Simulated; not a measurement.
`C[O][In]([Cl])[Br]` + H₂ → `C[O][InH][Br]` + HCl at 700 K and 1 bar (hydrogenolysis of the In–Cl bond).

Isolated molecules relaxed with PBE0-D4/def2-TZVP; ΔE leaves out vibrations. CCSD(T)/CBS is the MP2 limit (def2-TZVPP, def2-QZVPP) plus CCSD(T) − MP2 in def2-TZVPP, frozen cores. This one scheme is used for every species. Elements past krypton have def2 core potentials. For Br, In outer-core shells are correlated without core-valence functions, which leaves a few kJ/mol of doubt a bond. Scalar relativity is left out up to krypton. One conformer a species, not always the lowest.

| species | CCSD(T)/CBS energy (Eh) | H − E (kJ/mol) | S (J/(mol·K)) |
| --- | --- | --- | --- |
| `C[O][In]([Cl])[Br]` | -3338.04885 | 186.2 | 517.2 |
| H₂ | -1.17544 | 46.8 | 155.3 |
| `C[O][InH][Br]` | -2878.81206 | 192.6 | 463.1 |
| HCl | -460.38127 | 38.4 | 211.8 |

H − E and S are ideal-gas, rigid-rotor, harmonic terms from PBE0-D4/def2-TZVP, for one conformer and one mirror image of each species. For small species the MP2-based limit differs from directly extrapolated CCSD(T) by up to some mEh (0.8 for H₂); such offsets cancel only in part. 1 Eh = 2625.50 kJ/mol, R = 8.31446 J/(mol·K).

Question: By hand: ΔE, ΔH, ΔS and ΔG.

Answer: ΔE = (-2878.81206) + (-460.38127) − (-3338.04885) − (-1.17544) = 0.03096 Eh = 81.3 kJ/mol. Δ(H − E) = 192.6 + 38.4 − 186.2 − 46.8 = -2.0, so ΔH = 79.3 kJ/mol. ΔS = 463.1 + 211.8 − 517.2 − 155.3 = 2.4 J/(mol·K). ΔG = 79.3 − 700 × (2.4)/1000 = 77.6 kJ/mol.

Question: By hand: the equilibrium constant, and the temperature at which ΔG would vanish if ΔH and ΔS stayed fixed.

Answer: log₁₀ K = −ΔG/(RT ln 10) = -5.8. ΔG = 0 at ΔH/ΔS = 33042 K, far beyond where these terms or the molecules hold.

The number of gas molecules stays the same, so ΔS is small and ΔH decides. A doubt of 5 kJ/mol in ΔE shifts log₁₀ K by 0.4 here. Other conformers and mirror images would add mixing entropy, several J/(mol·K) or more a flexible species. Modes under 60 cm⁻¹, often nearly free rotors, make the harmonic entropy too high. These are equilibria of isolated gas molecules and say nothing of rates. Largest T1 diagnostic: 0.014 (customary marks: 0.02 for closed shells, 0.045 for open ones).

Wall-clock times of runs on species here (2 to 8 atoms): CCSD(T)/def2-QZVPP single point (2 runs), 0.15 to 0.95 s each on 2 threads; CCSD(T)/def2-TZVPP single point (4 runs), 0.1 to 42 s each on 2 to 4 threads, plus one NVIDIA H100 GPU for one of the runs; MP2/def2-QZVPP single point (2 runs), 7 to 11 s each on 2 to 4 threads, plus one NVIDIA H100 GPU for one of the runs; PBE0-D4/def2-TZVP vibrational analysis (4 runs), 0.15 s to 2.2 min each on 2 to 4 threads, plus one NVIDIA H100 GPU for one of the runs. The processor was AMD EPYC 7R13 (where recorded). Some hosts and some GPUs were shared, and the program was a development build.
